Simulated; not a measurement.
System: C$_{2}$H$_{10}$Si$_{2}$ (charge 0, singlet). SMILES: [SiH3]CC[SiH3]
Structure (B3LYP-D3(BJ)/def2-TZVP minimum search):
```
C
H 1 1.0945
H 1 1.0945 2 105.86
C 1 1.5423 2 110.33 3 -119.36
H 4 1.0945 1 110.33 2 180.00
H 4 1.0945 5 105.86 1 -119.36
Si 1 1.8824 2 108.49 3 116.27
H 7 1.4839 1 111.28 2 -57.28
H 7 1.4840 8 108.74 1 -121.17
H 7 1.4840 8 108.74 9 -117.67
Si 4 1.8824 5 108.49 6 -116.27
H 11 1.4839 4 111.28 5 57.28
H 11 1.4840 12 108.74 4 121.17
H 11 1.4840 12 108.74 13 117.67
```
Charge 0, spin multiplicity 1.

Wanted: atomisation energy (electronic, to ground-state atoms), in eV. Valence correlation only, unless marked. Open shells are spin-unrestricted. No spin-orbit coupling. No relativistic terms. The coupled-cluster limit lacks core correlation, which all-electron functionals hold. Basis-set limits of correlation are two-point, X^-3; Hartree-Fock from the larger set.

```csv
level,program,atomisation energy (eV)
PBE0-D4/def2-TZVPD,unnamed code + dftd4,48.64
HSE06-D4/def2-TZVPD,unnamed code + dftd4,48.66
RPA@PBE/cc-pV(Q+d)Z,unnamed code,46.76
SCS-MP2/cc-pV(T+d)Z,unnamed code,48.08
CCSD/6-31G,unnamed code,?
CCSD/aug-cc-pV(T+d)Z,unnamed code,?
"CCSD(T)/CBS(aug-cc-pV(T+d)Z,aug-cc-pV(Q+d)Z)",unnamed code,48.96
```

### Question
What belongs in the gaps?

### Answer

- CCSD/6-31G, atomisation energy (eV): 40.52
- CCSD/aug-cc-pV(T+d)Z, atomisation energy (eV): 47.65
